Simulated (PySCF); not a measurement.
# Heteronuclear NMR

Molfile (atoms numbered from 1):
```
C4H7F3N2Si
     RDKit          3D

 17 17  0  0  0  0  0  0  0  0999 V2000
   -3.1314    1.0674   -0.7353 F   0  0  0  0  0  0  0  0  0  0  0  0
   -2.4125    0.8785    0.3933 C   0  0  0  0  0  0  0  0  0  0  0  0
   -2.3655    2.0539    1.0204 F   0  0  0  0  0  0  0  0  0  0  0  0
   -3.1661    0.0585    1.1594 F   0  0  0  0  0  0  0  0  0  0  0  0
   -1.0793    0.2951    0.1094 C   0  0  0  0  0  0  0  0  0  0  0  0
    0.0189    0.8510    0.4535 N   0  0  0  0  0  0  0  0  0  0  0  0
    1.0603    0.1216    0.0838 N   0  0  0  0  0  0  0  0  0  0  0  0
    2.6901    0.6074    0.4589 Si  0  0  0  0  0  4  0  0  0  0  0  0
    0.6407   -1.1053   -0.6069 C   0  0  0  0  0  0  0  0  0  0  0  0
   -0.8925   -1.0240   -0.6109 C   0  0  0  0  0  0  0  0  0  0  0  0
    3.2677   -0.4074    1.3471 H   0  0  0  0  0  0  0  0  0  0  0  0
    3.4326    0.6189   -0.8054 H   0  0  0  0  0  0  0  0  0  0  0  0
    2.5337    1.9114    1.0760 H   0  0  0  0  0  0  0  0  0  0  0  0
    1.0658   -1.1142   -1.6128 H   0  0  0  0  0  0  0  0  0  0  0  0
    1.0165   -1.9734   -0.0613 H   0  0  0  0  0  0  0  0  0  0  0  0
   -1.3676   -1.8401   -0.0644 H   0  0  0  0  0  0  0  0  0  0  0  0
   -1.3183   -0.9873   -1.6147 H   0  0  0  0  0  0  0  0  0  0  0  0
  1  2  1  0
  2  3  1  0
  2  4  1  0
  2  5  1  0
  5  6  2  0
  6  7  1  0
  7  8  1  0
  7  9  1  0
  9 10  1  0
 10  5  1  0
  8 11  1  0
  8 12  1  0
  8 13  1  0
  9 14  1  0
  9 15  1  0
 10 16  1  0
 10 17  1  0
M  END
```

How the numbers were obtained: shielding tensors at PBE0/pcSseg-1 (GIAO), GFN2-xTB structure, in PySCF 2.14 (non-relativistic Hamiltonian, a single conformation, equivalent nuclei averaged, no solvent model).

Task: Where does ¹⁹F resonate?

Result: 
| atoms | environment | σ (ppm) | δ (ppm) |
| --- | --- | --- | --- |
| F1/F3/F4 | fluorine of a CF3 group | 253.3 | -67.9 |

Shieldings were converted by a linear fit to measured shifts: ¹⁹F (scatter 6.0 ppm rms, 7.0 ppm with the 5 outliers that the fit left out vs CFCl3, solution or neat liquid, with a term for F on sp3 carbon). Occasional misses reach two or three times the rms, and more in compound classes unlike the fitted ones.

On a 600 MHz spectrometer ¹⁹F resonates near 564.6 MHz, so 1 ppm is 564.6 Hz.

Task: Where does ²⁹Si resonate?

Result: 
| atoms | environment | σ (ppm) | δ (ppm) |
| --- | --- | --- | --- |
| Si8 | silicon bonded to N, 3 H | 398.6 | -47.7 |

Shieldings were converted by a linear fit to measured shifts: ²⁹Si (scatter 8.9 ppm rms, 25.8 ppm with the 6 outliers that the fit left out vs TMS, solution or neat liquid). Occasional misses reach two or three times the rms, and more in compound classes unlike the fitted ones.

On a 400 MHz spectrometer ²⁹Si resonates near 79.5 MHz, so 1 ppm is 79.5 Hz.

Task: Predict the ¹⁵N NMR data.

Result: 
| atoms | environment | σ (ppm) | δ (ppm) |
| --- | --- | --- | --- |
| N6 | imine nitrogen | -141.3 | -17.8 |
| N7 | nitrogen bonded to O or N | 128.9 | -266.9 |

Shieldings were converted by a linear fit to measured shifts: ¹⁵N: δ = -148.07 − 0.921σ (rms 6.3 ppm, 71 shifts vs CH3NO2, solution or neat liquid). Occasional misses reach two or three times the rms, and more in compound classes unlike the fitted ones.

On a 400 MHz spectrometer ¹⁵N resonates near 40.5 MHz, so 1 ppm is 40.5 Hz.

Time and hardware: the PBE0/pcSseg-1 NMR shielding run behind this (17 atoms in its input) took 47 s of wall time on one thread (processor not recorded).
